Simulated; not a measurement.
The numbers below are computed, except where a source is named.
Kinetic energies: the exact non-interacting value of the Kohn-Sham orbitals and orbital-free approximations, in hartree. Species: U81+ [Ne] 3s1; Sn3+ [Kr] 4d10 5s1; Mg [Ne] 3s2; Co4+ [Ar] 3d5. Code: a radial shooting solver on a logarithmic mesh with Libxc functionals. Model: non-relativistic Kohn-Sham, PBE, spin-polarised, spherical densities, point nucleus. Every spin shell is full or empty, so the densities are truly spherical. Functionals are evaluated on that one density, not self-consistently.

functional,U81+,Sn3+,Mg,Co4+
exact,16528.6,6020.70,199.594,1377.45
Thomas-Fermi,15514,5702.3,183.78,1288.2
von Weizsacker,8876.1,2503.2,132.26,711.12
TF + vW/5,17289,6203.0,210.23,1430.5
LC94,16611,6025.3,199.74,1377.5
APBEK,16623,6028.5,200.02,1378.8
revAPBEK,16671,6039.2,200.87,1382.5
LKT,20991,7177.3,267.65,1719.9
PG1,20151,6929.6,255.18,1650.4
DePristo-Kress,16604,6015.5,199.36,1376.5
Ernzerhof,16611,5997.3,199.99,1373.4

Time and hardware: 4 timed runs behind this took 0.16 to 0.31 s of wall time each, on one thread (processor not recorded).
